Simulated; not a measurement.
Results of a calculation; reference values are marked as such.
Problem. Coulomb parameter of the 5d shell of the rhenium ion Re3+ in the model configuration [Xe] 4f14 5d2.5 6p1.5, as a second difference U = [E(n + 0.5) + E(n - 0.5) - 2 E(n)] / (0.5)^2 with all orbitals relaxed. "Bare": the charge of the atom changes with n. "Screened": the 6p shell takes up the change at fixed total charge, which measures U(5d,5d) + U(6p,6p) - 2 U(5d,6p). Level of theory: scalar-relativistic Kohn-Sham, LDA (Slater exchange, Perdew-Wang correlation), spin-unpolarised, spherical densities, point nucleus (a radial shooting solver on a logarithmic mesh with Libxc functionals). Estimate both.

Solution. U(bare) = 12.598 eV, U(screened by 6p) = 2.045 eV, against the Slater integral F0(5d,5d) = 15.288 eV with frozen orbitals.

Run times: 5 timed runs behind this took 0.15 to 0.16 s of wall time each (median 0.16 s), on one thread (processor not recorded).
